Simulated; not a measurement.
Values are calculated unless marked as measured or tabulated.
Es+, configuration [Hg] 5f11 6p5.5 7s1 6d0.5 (fractional occupations, a model configuration).

Code: a radial shooting solver on a logarithmic mesh with Libxc functionals. Model: scalar-relativistic Kohn-Sham, r2SCAN, spin-polarised, spherical densities, finite nucleus; open shells are filled with parallel spins first (spin-orbit coupling, left out, can overturn this in heavy ions); meta-GGA in the generalised Kohn-Sham scheme; Fermi nuclear charge, rms radius 5.85 fm (estimated from 0.836 A^(1/3) + 0.57 fm).

Energy parts (hartree):
part                       energy
total                 -33797.9191
kinetic                41074.9936
electron-nucleus      -86756.5567
Hartree                12423.7163
exchange-correlation    -540.0723

Orbitals (lengths in bohr, moments of r in powers of bohr; r(90%) holds 90 % of the orbital's charge):
| orbital | occ. | eigenvalue (hartree) | r(90%) | <1/r> | <r^2> |
|---|---|---|---|---|---|
| 1s up | 1 | -5113.464 | 0.0228 | 140.8 | 0.0002114 |
| 1s down | 1 | -5113.462 | 0.0228 | 140.8 | 0.0002114 |
| 2s up | 1 | -985.7224 | 0.0802 | 33.28 | 0.003124 |
| 2s down | 1 | -985.7216 | 0.0802 | 33.28 | 0.003124 |
| 2p up | 3 | -795.9847 | 0.0799 | 26.56 | 0.002917 |
| 2p down | 3 | -795.9834 | 0.0799 | 26.56 | 0.002917 |
| 3s up | 1 | -255.4153 | 0.194 | 12.18 | 0.02003 |
| 3s down | 1 | -255.3934 | 0.194 | 12.18 | 0.02003 |
| 3p up | 3 | -203.4771 | 0.207 | 10.32 | 0.02218 |
| 3p down | 3 | -203.4537 | 0.207 | 10.32 | 0.02217 |
| 3d up | 5 | -163.2791 | 0.195 | 9.472 | 0.01862 |
| 3d down | 5 | -163.2608 | 0.195 | 9.472 | 0.01862 |
| 4s up | 1 | -68.29381 | 0.406 | 5.332 | 0.09095 |
| 4s down | 1 | -68.28256 | 0.406 | 5.330 | 0.09097 |
| 4p up | 3 | -51.33109 | 0.445 | 4.600 | 0.1083 |
| 4p down | 3 | -51.32385 | 0.445 | 4.599 | 0.1083 |
| 4d up | 5 | -35.94039 | 0.471 | 4.147 | 0.1173 |
| 4d down | 5 | -35.93114 | 0.471 | 4.147 | 0.1173 |
| 4f up | 7 | -20.30449 | 0.476 | 3.804 | 0.1118 |
| 4f down | 7 | -20.28552 | 0.476 | 3.804 | 0.1117 |
| 5s up | 1 | -15.89206 | 0.817 | 2.444 | 0.3763 |
| 5s down | 1 | -15.83096 | 0.816 | 2.450 | 0.3752 |
| 5p up | 3 | -10.51567 | 0.932 | 2.085 | 0.4837 |
| 5p down | 3 | -10.43372 | 0.930 | 2.090 | 0.4821 |
| 5d up | 5 | -5.27347 | 1.10 | 1.752 | 0.6544 |
| 5d down | 5 | -5.17636 | 1.10 | 1.757 | 0.6525 |
| 6s up | 1 | -2.51769 | 1.82 | 1.040 | 1.826 |
| 6s down | 1 | -2.42460 | 1.83 | 1.034 | 1.843 |
| 6p up | 3 | -1.25667 | 2.34 | 0.8011 | 2.942 |
| 6p down | 2.5 | -1.18046 | 2.35 | 0.7960 | 2.957 |
| 5f up | 7 | -0.50911 | 1.82 | 1.187 | 1.586 |
| 5f down | 4 | -0.41108 | 1.86 | 1.179 | 1.634 |
| 7s up | 1 | -0.38689 | 4.98 | 0.3595 | 13.38 |
| 7s down | 0 | -0.30377 | 5.19 | 0.3517 | 14.29 |
| 6d up | 0.5 | -0.27266 | 4.44 | 0.4512 | 9.506 |
| 6d down | 0 | -0.20562 | 4.69 | 0.4401 | 10.41 |
| 7p up | 0 | -0.20191 | 6.62 | 0.2725 | 23.35 |

The highest occupied level is 6d up at -7.420 eV. The configuration is held as typed, so some empty levels lie below it. The density falls to 0.001 e/bohr^3 at r = 4.49 bohr. The spin density at the nucleus is 297.1 e/bohr^3 (1s -0.4, 2s -0.2, 3s -20.6, 4s 30.5, 5s -77.9, 6s 45.4, 7s 320.4). Spin moment in Bohr magnetons: 5. Summed over all electrons, <r^2> = 69.79 bohr^2, which gives a Langevin (diamagnetic) susceptibility term of -55.3 x 10^-6 cm^3/mol. The electron density at the nucleus is 1.255e+07 e/bohr^3 (large components only).

Cost: the calculation behind this took 0.28 s of wall time on one thread (processor not recorded).
